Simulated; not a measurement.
InMe2(NMe2) (C₄H₁₂InN), relaxed as a singlet with RKS B3LYP-D4/def2-SVP, starting from the GFN2-xTB geometry. Force threshold 0.02 eV/Å.

In the def2 sets In takes a core potential; there is no spin–orbit coupling. Another isomer (singlet) lies 0.35 eV lower at PBE0-D4/def2-TZVP; other spin states weren't run for this one.

Start:

```xyz
18

C    -2.228   -0.024    1.389
C    -0.746   -2.590   -1.181
C     0.843    1.898   -0.906
C     2.086    0.634    0.668
In   -0.591   -0.653   -0.049
N     1.172    0.567   -0.450
H    -2.043    0.955    1.822
H    -2.285   -0.770    2.180
H    -3.169   -0.013    0.843
H    -0.962   -3.388   -0.474
H     0.177   -2.805   -1.713
H    -1.569   -2.514   -1.889
H     0.379    2.527   -0.126
H     0.155    1.826   -1.753
H     1.755    2.408   -1.239
H     2.312   -0.382    1.007
H     3.020    1.111    0.350
H     1.693    1.212    1.522
```

Estimate the energy that the relaxation releases and the steps that it takes.

13.7 kcal/mol, in 18 steps; 52 s on 4 threads of Arm Neoverse V2 on a shared host. No frequencies were taken in this run, so the end may be a saddle point.

Does the start keep its bonding?

By distances, no bond broke or formed. The bond that changes most is In5–N6, from 2.18 to 2.07 Å (atoms count from 1).

Predict the relaxed structure.


Cartesian coordinates in Å:
```
C -2.687 0.295 0.528
C -0.268 -2.704 -0.460
C 0.699 2.073 0.259
C 2.165 0.261 -0.326
In -0.788 -0.643 0.016
N 0.813 0.662 -0.021
H -2.596 1.390 0.491
H -2.987 -0.002 1.545
H -3.474 -0.024 -0.171
H -0.631 -3.381 0.328
H 0.822 -2.815 -0.554
H -0.739 -2.997 -1.411
H 1.318 2.382 1.129
H -0.342 2.353 0.484
H 1.032 2.701 -0.596
H 2.225 -0.819 -0.534
H 2.571 0.791 -1.216
H 2.868 0.476 0.509
```
Bond lengths: 2 × C–In 2.18 Å; 2 × C–N 1.44 Å; 1 × In–N 2.07 Å; 12 × C–H 1.10 to 1.11 Å.
